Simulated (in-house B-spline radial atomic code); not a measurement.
Ionisation energies with and without relativity, with size and susceptibility from the Dirac run. Dirac energy differences include first-order Breit, QED and recoil terms. NIST's values go from ground level to ground level; the uncertainty of those that are theory runs from under 0.1 % in few-electron ions to several per cent in heavy many-electron ones. Computed with an all-electron radial atomic-structure program (B-spline basis): non-relativistic Hartree-Fock and Dirac-Hartree-Fock, averages of the configuration (point nuclei without relativity, finite nuclei with it).

```json
{"ion": "V3+", "configuration": "[Ar] 3d2", "configuration after": "[Ar] 3d1", "ionisation non-relativistic (eV)": "44.75", "ionisation Dirac Breit and QED (eV)": "44.53", "tabulated value (eV)": "46.709", "tabulated kind": "measured", "radius at density 0.001 (bohr)": "2.763", "diamagnetic susceptibility (10⁻⁶ cm³/mol)": "-10.39"}
{"ion": "Nb3+", "configuration": "[Kr] 4d2", "configuration after": "[Kr] 4d1", "ionisation non-relativistic (eV)": "36.26", "ionisation Dirac Breit and QED (eV)": "35.80", "tabulated value (eV)": "37.611", "tabulated kind": "measured", "radius at density 0.001 (bohr)": "3.288", "diamagnetic susceptibility (10⁻⁶ cm³/mol)": "-20.015"}
{"ion": "Ta3+", "configuration": "[Xe] 4f14 5d2", "configuration after": "[Xe] 4f14 5d1", "ionisation non-relativistic (eV)": "35.07", "ionisation Dirac Breit and QED (eV)": "33.99", "tabulated value (eV)": "35", "tabulated kind": "tabulated theory", "radius at density 0.001 (bohr)": "3.386", "diamagnetic susceptibility (10⁻⁶ cm³/mol)": "-27.567"}
{"ion": "Db3+", "configuration": "[Rn] 5f14 6d2", "configuration after": "[Rn] 5f14 6d1", "ionisation non-relativistic (eV)": "33.40", "ionisation Dirac Breit and QED (eV)": "31.46", "tabulated value (eV)": "33", "tabulated kind": "tabulated theory", "radius at density 0.001 (bohr)": "3.605", "diamagnetic susceptibility (10⁻⁶ cm³/mol)": "-39.769"}
```

Cost: 16 timed runs behind this needed 0.04 to 2.1 s of wall time each (median 0.61 s), on one thread (processor not recorded).
